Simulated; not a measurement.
Cost and result up the ladder for Mn(bpy)Br2 (C10H8Br2MnN2) (23 atoms). Total charge 0; sextet. Geometry: PBE-D4/def2-SVP.

Cartesian coordinates in Å:
```
Mn 2.069 1.436 -0.175
N 1.374 -0.600 -0.427
C 2.133 -1.573 -0.967
C 1.609 -2.817 -1.330
C 0.234 -3.045 -1.150
C -0.560 -2.026 -0.616
C 0.040 -0.804 -0.255
C -0.706 0.341 0.312
C -2.011 0.241 0.834
C -2.628 1.384 1.352
C -1.923 2.600 1.356
C -0.623 2.620 0.840
N -0.039 1.526 0.315
H 3.195 -1.323 -1.127
H 2.268 -3.588 -1.754
H -0.217 -4.005 -1.439
H -1.643 -2.169 -0.500
H -2.529 -0.727 0.853
H -3.645 1.326 1.765
H -2.366 3.520 1.762
H -0.008 3.534 0.858
Br 3.056 1.721 -2.335
Br 2.920 2.428 1.827
```

The program on 2 threads of AMD EPYC 7R13 on a shared host and a share (18 GiB) of an NVIDIA H100 80GB HBM3. Times are rough, and most runs start from the orbitals of an earlier one. CAM-B3LYP-D4/def2-TZVP serves as the yardstick here, not as an exact answer. Differences are given only for rows in sets of like size (and for xTB, whose basis is part of the method), since another set adds its own error. Binding counts from free atoms at the same level (Mn sextet, N quartet, C triplet, H doublet, Br doublet; other spins of the atoms weren't run), without zero-point energy or a counterpoise term.

Single mean-field runs in def2-TZVP are fitted with def2-universal-jkfit.

Run but left out: HF/def2-TZVP, MP2/def2-TZVP (⟨S²⟩ 9.42, where a pure state has 8.75).

```tsv
level	functions	binding energy per atom (eV)	difference from CAM-B3LYP-D4/def2-TZVP (eV)
CAM-B3LYP-D4/def2-TZVP	561	4.87	0.00
PBE0-D4/def2-SVP	303	5.03	–
PBE0-D4/def2-TZVP (with forces)	561	4.95	0.08
BHLYP-D4/def2-TZVP	561	4.67	-0.19
r2SCAN-D4/def2-TZVP (with forces)	561	4.91	0.04
PBE-D4/def2-TZVP	561	5.08	0.22
PBE-D4/def2-SVP	303	5.17	–
```

(1) Estimate how long each takes.

Results:

(1) PBE-D4/def2-TZVP 7 s; PBE0-D4/def2-SVP 9 s; BHLYP-D4/def2-TZVP 9 s; CAM-B3LYP-D4/def2-TZVP 10 s; PBE-D4/def2-SVP 10 s; r2SCAN-D4/def2-TZVP (with forces) 10 s; PBE0-D4/def2-TZVP (with forces) 11 s. On shared hardware such times vary by a factor of up to 3.
